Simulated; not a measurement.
Species: Th II. Configuration: [Rn] 5f0.5 6d1 7s1.5 (fractional occupations, a model configuration). All-electron calculation, scalar-relativistic Kohn-Sham, PBEsol, spin-unpolarised, spherical densities, finite nucleus; Fermi nuclear charge, rms radius 5.7848 fm. Program: a radial shooting solver on a logarithmic mesh with Libxc functionals.

Local quantities along the radius. ELF = 1/(1 + alpha^2) is the electron localisation function; alpha = (tau - tau_W)/tau_unif compares the Pauli kinetic energy density with that of the uniform gas; 4 pi r^2 rho is in e/bohr. tau is taken from the large components.

r (bohr)    ELF    alpha  4 pi r^2 rho
0.001688  0.999  0.02794         38.23
0.001981  0.999  0.03118         46.14
0.002324  0.999  0.03537         55.16
0.002728  0.998  0.04089         65.22
0.003201  0.998  0.04828         76.14
0.003727  0.997  0.05783         86.98
0.004373  0.995  0.07181         98.41
0.005132  0.992  0.09195         109.1
0.006022  0.985   0.1218         118.3
0.007011  0.974   0.1646         124.8
0.008228  0.948   0.2344         128.6
0.009655  0.894   0.3451         128.7
0.01133   0.788   0.5191         125.6
0.0133    0.624   0.7757         120.4
0.01548   0.463    1.078         115.6
0.01816   0.355    1.347         113.7
0.02132   0.340    1.392         117.5
0.02502   0.416    1.184         128.6
0.02912   0.546   0.9110         144.4
0.03417   0.675   0.6936         162.0
0.0401    0.739   0.5935         173.9
0.04706   0.724   0.6169         174.3
0.05523   0.616   0.7890         162.9
0.0643    0.455    1.095         147.9
0.07545   0.352    1.355         138.9
0.08854   0.406    1.210         144.2
0.1039    0.571   0.8666         159.4
0.121     0.690   0.6700         168.2
0.142     0.688   0.6728         157.7
0.1666    0.523   0.9548         130.0
0.1955    0.322    1.451         105.7
0.2294    0.350    1.364         102.4
0.2671    0.559   0.8874         113.9
0.3134    0.705   0.6465         119.1
0.3678    0.692   0.6673         102.8
0.4316    0.528   0.9449         73.58
0.5024    0.342    1.387         50.80
0.5896    0.358    1.338         39.90
0.6919    0.565   0.8775         36.19
0.812     0.655   0.7255         31.02
0.9529    0.558   0.8896         23.03
1.109     0.404    1.215         16.07
1.302     0.366    1.315         11.54
1.528     0.495    1.010         9.028
1.793     0.615   0.7915         6.957
2.087     0.575   0.8599         4.934
2.449     0.395    1.237         3.104
2.874     0.247    1.744         1.892
3.373     0.231    1.825         1.201
3.958     0.315    1.473        0.7672
4.608     0.399    1.227        0.4523
5.407     0.377    1.287        0.2111
6.345     0.228    1.839       0.07605
7.446     0.073    3.572       0.02030
8.669     0.012    8.938      0.004160
10.17     0.001    32.19     0.0005252

On this mesh the ELF has minima near r = 0.021, 0.075, 0.20, 0.50, 1.3, 3.4 bohr, which separate the shells, and maxima near 0.040 (0.74), 0.12 (0.69), 0.31 (0.71), 0.81 (0.66), 1.8 (0.61), 4.6 (0.40).

Self-consistent cycle (total energy in hartree, residual of the potential): 1: -26420.94222, 1e+01; 2: -26426.48963, 7e+00; 3: -26426.97428, 1e+00; 4: -26426.68276, 1e-01; 5: -26426.69270, 1e-01; 6: -26426.69357, 7e-02; 7: -26426.69478, 1e-03; 8: -26426.69481, 5e-04; 9: -26426.69481, 2e-05; 10: -26426.69481, 1e-05; 11: -26426.69481, 3e-06; 12: -26426.69481, 5e-08; 13: -26426.69481, 3e-08; 14: -26426.69481, 1e-08.

Run time: the calculation behind this needed 0.25 s of wall time on one thread of Arm Neoverse N1. The host was shared with other jobs, which can slow a run.
